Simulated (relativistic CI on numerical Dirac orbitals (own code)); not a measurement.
## Radial parameters of Pa14+

These numbers are calculated, not measured: Dirac-Coulomb-Breit CI, KLI orbitals optimised for each configuration, model QED, unscaled Slater integrals (own radial code, finite nucleus).

Slater integrals F^k, G^k are unscaled and averaged over j, outside the closed core [Kr] 4d10 4f14; ζ comes from projecting the Hamiltonian with its Breit term on Σ l·s of the shell.

- 5s2.5p6.5d9: ζ(5d) = 25742 cm⁻¹; <r>(5d) = 0.8594, <r^2>(5d) = 0.8311 (bohr units).
- 5s2.5p6.5d8.5f: F^2(5d,5d) = 122870, F^4(5d,5d) = 84317, ζ(5d) = 26012, F^2(5d,5f) = 104430, F^4(5d,5f) = 69677, G^1(5d,5f) = 127400, G^3(5d,5f) = 80365, G^5(5d,5f) = 58032, ζ(5f) = 2638.9 cm⁻¹; <r>(5d) = 0.8571, <r^2>(5d) = 0.8268, <r>(5f) = 1.054, <r^2>(5f) = 1.261 (bohr units).
- 5s2.5p5.5d10: ζ(5p) = 278080 cm⁻¹; <r>(5p) = 0.748, <r^2>(5p) = 0.6272 (bohr units).

Q: Give the Racah parameters of the d shell in 5s2.5p6.5d8.5f.

A: B = F²/49 − 5F⁴/441 = 1552 cm⁻¹ and C = 35F⁴/441 = 6692 cm⁻¹.

In this model ζ of a weakly bound d, f or g electron outside closed shells comes out too small, for d by up to a factor of two or three and at times with the wrong sign; that of an outer p electron is too small as well.

Averages of the first 10 configurations, taken without configuration mixing, which lowers the lowest level and can move excited configurations by several eV; other configurations of the list can lie among them:

```json
{"Configuration": "5s2.5p6.5d9", "Parity": "even", "States": "10", "Average energy above the lowest level (eV)": "4.3"}
{"Configuration": "5s2.5p6.5d8.5f", "Parity": "odd", "States": "630", "Average energy above the lowest level (eV)": "112.2"}
{"Configuration": "5s2.5p5.5d10", "Parity": "odd", "States": "6", "Average energy above the lowest level (eV)": "126.8"}
{"Configuration": "5s2.5p6.5d8.6s", "Parity": "even", "States": "90", "Average energy above the lowest level (eV)": "80.9"}
{"Configuration": "5s2.5p6.5d8.6p", "Parity": "odd", "States": "270", "Average energy above the lowest level (eV)": "114.4"}
{"Configuration": "5s2.5p6.5d8.5g", "Parity": "even", "States": "810", "Average energy above the lowest level (eV)": "194.2"}
{"Configuration": "5s.5p6.5d10", "Parity": "even", "States": "2", "Average energy above the lowest level (eV)": "226.2"}
{"Configuration": "5s2.5p5.5d9.5f", "Parity": "even", "States": "840", "Average energy above the lowest level (eV)": "233.9"}
{"Configuration": "5s2.5p6.5d7.5f.6s", "Parity": "odd", "States": "3360", "Average energy above the lowest level (eV)": "190.5"}
{"Configuration": "5s2.5p6.5d7.6s.6p", "Parity": "odd", "States": "1440", "Average energy above the lowest level (eV)": "192.8"}
```

The run behind this took 3.4 s on one thread of Arm Neoverse N1. The host was shared with other jobs, which can slow a run.
